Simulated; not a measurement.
`[F][SnH]([Cl])[O][SiH3]` + CH₃OH → `C[O][SnH]([F])[Cl]` + silanol at 500 K and 1 bar (ligand exchange at the Sn–O bond).

Gas-phase electronic energies from the program, PBE0-D4/def2-TZVP geometries. CCSD(T)/CBS is the MP2 limit (def2-TZVPP, def2-QZVPP) plus CCSD(T) − MP2 in def2-TZVPP, frozen cores. This one scheme is used for every species. Elements past krypton have def2 core potentials. For Sn outer-core shells are correlated without core-valence functions, which leaves a few kJ/mol of doubt a bond. One conformer a species, not always the lowest.

```csv
species,CCSD(T)/CBS energy (Eh),H − E (kJ/mol),S (J/(mol·K))
`[F][SnH]([Cl])[O][SiH3]`,-1140.38645,156.2,484.7
CH₃OH,-115.61712,157.0,265.4
`C[O][SnH]([F])[Cl]`,-889.30712,183.9,445.9
`O[SiH3]`,-366.69042,127.4,292.9
```

H − E and S are ideal-gas, rigid-rotor, harmonic terms from PBE0-D4/def2-TZVP, for one conformer and one mirror image of each species. 1 Eh = 2625.50 kJ/mol, R = 8.31446 J/(mol·K).

**Question.** By hand: ΔE, ΔH, ΔS and ΔG.

**Answer.** ΔE = (-889.30712) + (-366.69042) − (-1140.38645) − (-115.61712) = 0.00603 Eh = 15.8 kJ/mol. Δ(H − E) = 183.9 + 127.4 − 156.2 − 157.0 = -1.9, so ΔH = 13.9 kJ/mol. ΔS = 445.9 + 292.9 − 484.7 − 265.4 = -11.3 J/(mol·K). ΔG = 13.9 − 500 × (-11.3)/1000 = 19.6 kJ/mol.

**Question.** By hand: the equilibrium constant, and the temperature at which ΔG would vanish if ΔH and ΔS stayed fixed.

**Answer.** log₁₀ K = −ΔG/(RT ln 10) = -2.0. ΔH and −TΔS have one sign here, so there is no such temperature.

TΔS isn't small against ΔH here. A doubt of 5 kJ/mol in ΔE shifts log₁₀ K by 0.5 here. Other conformers and mirror images would add mixing entropy, several J/(mol·K) or more a flexible species. Modes under 60 cm⁻¹, often nearly free rotors, make the harmonic entropy too high. These are equilibria of isolated gas molecules and say nothing of rates. Largest T1 diagnostic: 0.014 (customary marks: 0.02 for closed shells, 0.045 for open ones).

ΔS is within the doubt of such terms, so its sign, and with it that verdict, could turn.

Wall-clock times of runs on species here (6 to 9 atoms): PBE0-D4/def2-TZVPP single point (4 runs), 1 to 2.8 s each on 2 to 4 threads; MP2/def2-QZVPP single point (3 runs), 4.3 to 15 s each on 2 to 4 threads; PBE0-D4/def2-TZVP relaxation (4 runs), 6 to 56 s each on 2 to 4 threads; CCSD(T)/def2-TZVPP single point (4 runs), 5.5 s to 2.5 min each on 2 to 4 threads; PBE0-D4/def2-TZVP vibrational analysis (4 runs), 22 s to 2 min each on 2 to 4 threads; CCSD(T)/def2-QZVPP single point, 87 s on 2 threads. The processor was AMD EPYC 9R45 (where recorded). Some hosts were shared, so the times are rough. The program was a development build.
